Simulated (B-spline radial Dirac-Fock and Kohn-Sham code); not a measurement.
Electron momentum distribution of Es⁴⁵⁺: Compton profiles

System: einsteinium as Es⁴⁵⁺, configuration [Kr] 4d10 4f8.

The run's input, task.json:

```json
{"items": [{
  "Z": 99,
  "q": 45,
  "cfg": [[1, 0, 2], [2, 0, 2], [2, 1, 6], [3, 0, 2], [3, 1, 6], [3, 2, 10], [4, 0, 2], [4, 1, 6], [4, 2, 10], [4, 3, 8]],
  "A": 252,
  "rrms": 5.8505,
  "do": ["scatter"],
  "s": [0.0, 0.03, 0.04, 0.05, 0.06, 0.07, 0.09, 0.11, 0.14, 0.17, 0.21, 0.26, 0.33, 0.4, 0.5, 0.62, 0.76, 0.94, 1.16, 1.44, 1.77, 2.19, 2.71],
  "pz": [0, 0.1, 0.13, 0.18, 0.24, 0.33, 0.44, 0.6, 0.81, 1.1, 1.5, 2.0, 2.7, 3.6, 4.8, 6.5, 8.8, 12.0, 16.0, 21.0, 29.0],
  "hv_scatter": [2000, 5000, 8047.8, 10000, 17479.3, 50000, 500000, 1000000]
}]}
```

Command: `python xray_run.py task.json out`

These are calculated numbers from a radial atomic solver; the model is the impulse approximation on Dirac-Fock orbitals of the configuration average with a finite nucleus. pz is in atomic units of momentum; subshell profiles are per electron, for a selection of subshells; open shells are spread over both j values by their weights.

```
  pz  J total  J 3s1/2  J 3d5/2   J 4f5/2   J 4f7/2
   0    2.038   0.0519   0.0228    0.0371    0.0375
 0.6    2.034   0.0517   0.0228    0.0371    0.0375
0.81    2.031   0.0515   0.0228    0.0371    0.0375
 1.1    2.024   0.0511   0.0228    0.0371    0.0375
 1.5    2.012   0.0504   0.0228    0.0371    0.0375
   2    1.991   0.0492   0.0228    0.0371    0.0375
 2.7    1.950   0.0471   0.0228    0.0371    0.0375
 3.6    1.877   0.0438   0.0228    0.0370    0.0375
 4.8    1.745   0.0384   0.0228    0.0368    0.0373
 6.5    1.504   0.0300   0.0227    0.0356    0.0360
 8.8    1.151   0.0194   0.0222    0.0309    0.0310
  12   0.7669  0.00935   0.0204    0.0205    0.0203
  16   0.4890  0.00462   0.0164   0.00952   0.00923
  21   0.3009  0.00401   0.0107   0.00310   0.00293
  29   0.1522  0.00309  0.00424  0.000494  0.000450
```

J(0) = 2.038. The 4d5/2 subshell gives the largest part, 15 %.

Mean momentum ⟨p⟩ by subshell (a.u.): 1s1/2 129, 2s1/2 45.8, 2p1/2 59.0, 2p3/2 45.1, 3s1/2 22.5, 3p1/2 26.7, 3p3/2 22.6, 3d3/2 27.1, 3d5/2 25.9, 4s1/2 12.6, 4p1/2 14.2, 4p3/2 12.7, 4d3/2 14.3, 4d5/2 13.9, 4f5/2 15.5, 4f7/2 15.3.
